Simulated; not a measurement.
```yaml
crystal:
  periodic: [false, false, false]
  atoms:
    - {symbol: B, position_ang: [0.129590, -1.824498, -1.598262]}
    - {symbol: P, position_ang: [-1.399753, -0.808725, -0.898250]}
    - {symbol: P, position_ang: [0.188091, -1.733727, 1.709432]}
    - {symbol: B, position_ang: [-1.432106, -0.827534, 1.095508]}
    - {symbol: B, position_ang: [-1.516156, 1.023652, -1.597934]}
    - {symbol: P, position_ang: [-1.409156, 1.028608, 1.709469]}
    - {symbol: P, position_ang: [1.699318, -0.861290, -0.898534]}
    - {symbol: B, position_ang: [1.936454, -1.204783, 1.036128]}
    - {symbol: B, position_ang: [1.768611, 1.022442, -1.444478]}
    - {symbol: P, position_ang: [0.102023, 1.902663, -0.897724]}
    - {symbol: B, position_ang: [-0.076516, 2.278306, 1.037339]}
    - {symbol: H, position_ang: [0.105743, -2.980415, -1.165368]}
    - {symbol: H, position_ang: [0.094271, -1.751399, -2.824554]}
    - {symbol: H, position_ang: [-2.602534, -1.503690, -1.249912]}
    - {symbol: H, position_ang: [-0.063208, -3.121588, 1.483494]}
    - {symbol: H, position_ang: [0.169984, -1.750588, 3.144520]}
    - {symbol: H, position_ang: [-2.415626, -1.396372, 1.555130]}
    - {symbol: H, position_ang: [-1.470075, 0.956892, -2.824222]}
    - {symbol: H, position_ang: [-2.529762, 1.579979, -1.165261]}
    - {symbol: H, position_ang: [-2.736733, 1.504138, 1.481966]}
    - {symbol: H, position_ang: [-1.434372, 1.021399, 3.144534]}
    - {symbol: H, position_ang: [2.838204, -1.481672, -1.505531]}
    - {symbol: H, position_ang: [2.699425, -2.146723, 1.244578]}
    - {symbol: H, position_ang: [2.245510, -0.183414, 1.639935]}
    - {symbol: H, position_ang: [1.791138, 1.035844, -2.677160]}
    - {symbol: H, position_ang: [2.732071, 1.579005, -0.918618]}
    - {symbol: H, position_ang: [0.132874, 3.199554, -1.503949]}
    - {symbol: H, position_ang: [0.962428, 2.033758, 1.640760]}
    - {symbol: H, position_ang: [-0.509726, 3.410207, 1.246963]}
basis:
  gaussian: {orbitals: def2-TZVPD}
total_charge: -1
magnetization: {spin_polarized: true, initial_magnetization: 2}
hamiltonian: {xc: pbe0, dispersion: d4}
scf: {omitted_lower_state_checks: [starts]}
output: {orbitals: {seedname: orbitals}}
```

```sh
$ dft run in.yaml --threads 4 --pin off --events-out ev --progress --plain --max-ram 6963MiB
```

(1) Does this run fit into the memory that it is given?

## Answers

(1) No. It has 599 basis functions, and the program plans for 14 GiB where 7 GiB are given.

Timing: the PBE0-D4/def2-TZVPD single point behind this (29 atoms in its input) lasted 2.6 s of wall time on 4 threads of Intel Xeon 6975P-C. The host was shared with other jobs. The program was a development build.
